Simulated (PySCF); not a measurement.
## What settings do to a single point of [Tb4O4]4+

The sound run of [Tb4O4]4+ (singlet in the valence; each metal's 4f electrons, 8 of them, lie in its core potential, out of spins and levels) uses PySCF 2.14.0, RKS BP86, Tb lcecp-1-SVP with ECP54, O def2-SVP; non-relativistic Hamiltonian with scalar-relativistic core potentials where named; density fitting; no spin-orbit coupling, grid (50, 194), threshold 1e-8 Eh and 55 cycles, at the relaxed geometry:

```xyz
8

Tb    1.2126    1.2126    1.2126
Tb    1.2126   -1.2126   -1.2126
Tb   -1.2126    1.2126   -1.2126
Tb   -1.2126   -1.2126    1.2126
O     0.9647    0.9647   -0.9647
O     0.9647   -0.9647    0.9647
O    -0.9647    0.9647    0.9647
O    -0.9647   -0.9647   -0.9647
```

There Tb1 has a Mulliken charge of 1.63 e and the dipole about the centre of mass is 0.00 D. Each run below changes one thing and starts from free metal ions and neutral atoms unless it says otherwise; with 55 cycles, smearing, a level shift and second-order steps follow where DIIS fails, and their cycles count. Energy shifts count from the sound run. On f atoms grids over 110 angular points are at least (60, 302).

| change | outcome | cycles | energy shift (eV) | largest force component (eV/Å) | charge on Tb1 (e) | dipole about the centre of mass (D) |
| --- | --- | --- | --- | --- | --- | --- |
| threshold 0.0001 | converged | 8 | 0.0006 | 0.00 | 1.64 | 0.02 |
| grid (99, 590) | converged | 13 | 0.0044 | 0.01 | 1.63 | 0.00 |

Problem. One further run converged with energy shift (eV) 732.36, largest force component (eV/Å) 2162.98, charge on Tb1 (e) 2.29, dipole about the centre of mass (D) 6.00. Which change was it?
A. all coordinates × 1.12
B. start from the bare core Hamiltonian, limit 99 cycles
C. O8 put 0.5 Å from Tb1, limit 66 cycles

Solution. C.

Problem. And the other changes listed?

Solution. 
| change | outcome | cycles | energy shift (eV) | largest force component (eV/Å) | charge on Tb1 (e) | dipole about the centre of mass (D) |
| --- | --- | --- | --- | --- | --- | --- |
| all coordinates × 1.12 | converged | 14 | 3.89 | 2.66 | 1.64 | 0.00 |
| start from the bare core Hamiltonian, limit 99 cycles | converged | 12 | 0.0000 | 0.00 | 1.63 | 0.00 |

Unsound on purpose, so not properties of the compound: O8 put 0.5 Å from Tb1, limit 66 cycles.

Forces carry noise of the integration grid, about 0.01 to 0.03 eV/Å.

An lcecp potential fixes the number of 4f electrons, so in runs with it no electron can move into or out of that shell.

Timing: 7 timed runs behind this (inputs of 8 atoms) took 15 to 91 s of wall time each (median 20 s), on 4 threads of AMD EPYC 9R45 (Zen 5). The hosts were shared with other jobs, which can slow a run.
